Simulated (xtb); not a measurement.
xtb input:

```bash
xtb mol.xyz --gfn 2 --sp --chrg -1 --uhf 1
```
mol.xyz:
```
2

In    -0.00000000    -0.00000000    -0.61884241
Cl     0.00000000     0.00000000     1.78372224
```

Q: Which total energy does the run end on?

A: -5.94744 Eh (GFN2-xTB).
